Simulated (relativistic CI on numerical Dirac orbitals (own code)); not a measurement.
Radial Dirac CI calculation of Br XXIX.

Command:

```sh
python run_levels.py task.json out
```

Input:

```
atom Br  Z=35  charge=28  electrons=7
nucleus A=79  rms_radius_fm=4.1629
hamiltonian dirac-coulomb  breit=on  qed=on  c_scale=1
orbitals kli  potential=per-configuration
slater_scale 0.5
correlation none
mixing on
grid step=0.0125 r_max=4.1
scf mixing=0.4 start=green max_iterations=150 tolerance=2e-08 node_fill=0.05
configurations
  [He] 2s2 2p3
  [He] 2s 2p4
  [He] 2p5
  [He] 2p4 3s
  [He] 2p4 3p
end
```

Output:

```
SCF 1: [He] 2s2 2p3
 iter      energy (Ha)   residual   last orbital (Ha)
    1     -1865.725264   2.17e+00   -142.00483
    2     -1868.974555   1.28e+00   -131.13749
    3     -1870.715390   2.63e-02   -116.37849
    4     -1870.716425   6.41e-03   -116.49170
    5     -1870.716451   8.63e-05   -116.41917
    6     -1870.716451   2.74e-05   -116.41892
    7     -1870.716452   3.16e-07   -116.41884
    8     -1870.716452   3.24e-08   -116.41884
    9     -1870.716452   1.08e-09   -116.41884
SCF 2: [He] 2s 2p4
 iter      energy (Ha)   residual   last orbital (Ha)
    1     -1858.962649   2.24e+00   -142.00483
    2     -1862.565172   1.32e+00   -130.77869
    3     -1864.487827   2.95e-02   -115.60451
    4     -1864.489221   8.82e-03   -115.75167
    5     -1864.489312   6.70e-05   -115.65812
    6     -1864.489312   2.05e-05   -115.65814
    7     -1864.489312   3.39e-07   -115.65815
    8     -1864.489312   1.50e-08   -115.65814
SCF 3: [He] 2p5
 iter      energy (Ha)   residual   last orbital (Ha)
    1     -1851.145225   2.31e+00   -142.00483
    2     -1855.168678   1.36e+00   -130.42235
    3     -1857.300378   3.43e-02   -114.83852
    4     -1857.302834   1.24e-02   -115.02892
    5     -1857.302970   1.51e-04   -114.90836
    6     -1857.302971   3.75e-06   -114.90997
    7     -1857.302971   2.07e-07   -114.91000
    8     -1857.302971   1.82e-08   -114.91000
SCF 4: [He] 2p4 3s
 iter      energy (Ha)   residual   last orbital (Ha)
    1     -1788.345143   2.22e+00    -59.17986
    2     -1791.421452   1.30e+00    -55.77447
    3     -1793.019187   2.52e-02    -51.29258
      ... 5 steps not shown
SCF 5: [He] 2p4 3p
 iter      energy (Ha)   residual   last orbital (Ha)
    1     -1786.387598   2.20e+00    -58.22097
    2     -1789.598858   1.29e+00    -54.37786
    3     -1791.289355   2.50e-02    -49.38018
    4     -1791.291109   8.44e-03    -49.33787
    5     -1791.291029   5.62e-05    -49.30627
    6     -1791.291030   7.26e-06    -49.30624
    7     -1791.291030   5.87e-07    -49.30622
    8     -1791.291030   4.98e-10    -49.30621
orbital energies (Ha): 1s -558.3134  2s -122.8795  2p1/2 -118.4140  2p3/2 -116.4188
configuration averages (Ha): Dirac-Coulomb, Breit, QED
  2s2 2p3                      -1870.716452    0.899628    0.857250
  2s 2p4                       -1864.489312    0.915619    0.811112
  2p5                          -1857.302971    0.939678    0.765274
  2p4 3s                       -1793.021833    0.871541    0.776390
  2p4 3p                       -1791.291030    0.875112    0.764156
levels: no., configuration, term, J, E (cm-1), weight
   1 2s2 2p3                2P*  3/2              0.0  0.42
   2 2s2 2p3                4S*  3/2         360258.7  0.51
   3 2s2 2p3                2D*  5/2         411672.9  1.00
   4 2s2 2p3                2P*  1/2         486778.7  1.00
   5 2s2 2p3                2P*  3/2         850645.5  0.56
   6 2s 2p4                 4P   5/2        1397719.1  0.82
   7 2s 2p4                 2S   1/2        1556102.4  0.49
   8 2s 2p4                 4P   3/2        1559853.1  0.38
   9 2s 2p4                 4P   3/2        1823928.1  0.61
  10 2s 2p4                 2D   5/2        1902125.7  0.82
  11 2s 2p4                 2P   1/2        1983184.8  0.53
  12 2s 2p4                 2P   3/2        2022330.0  0.60
  13 2s 2p4                 2P   1/2        2402614.7  0.43
  14 2p5                    2P*  3/2        3221098.5  1.00
lowest total energy -1870.859646 Ha
end: converged
```

Against the reference input this run has: Slater scale 0.5. The reference run ends at -1870.985859 Ha with Breit and QED terms.
